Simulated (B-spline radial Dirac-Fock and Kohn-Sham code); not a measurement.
# EELS cross sections of the Mo M4 edge

System: atomic molybdenum in the configuration 1s2 2s2 2p6 3s2 3p6 3d10 4s2 4p6 4d5 5s1. Level of theory: the first Born approximation with generalised oscillator strengths from a Dirac-Hartree-Slater potential (longitudinal and transverse terms; continuum final states only, so no white lines or fine structure); a radial atomic solver. The edge is taken at 231.1 eV (tabulated value).

Edge shape dσ/dE in barn per eV:

```csv
E − edge (eV),"60 kV, 5 mrad","100 kV, 5 mrad","200 kV, 5 mrad"
1,9.50,9.24,8.54
3,9.60,9.35,8.66
6,10.4,10.1,9.40
10,13.8,13.5,12.5
15,24.4,24.0,22.1
20,42.3,41.6,38.4
30,78.0,77.4,71.8
40,97.6,97.7,91.4
50,105,106,100
65,102,105,100
80,93.0,96.6,93.4
100,79.7,84.2,82.8
125,64.4,69.5,69.6
150,51.2,56.4,57.6
200,32.4,37.1,39.4
250,20.7,24.5,26.9
300,13.4,16.4,18.7
```

For the first setting the maximum lies 50 eV above the edge, a delayed edge: the centrifugal barrier keeps slow electrons of high angular momentum away from the core. The intensity 300 eV above the edge is 13 % of the maximum.

Values without a named source are computed, but for edge energies of neutral atoms, which are taken from tables.
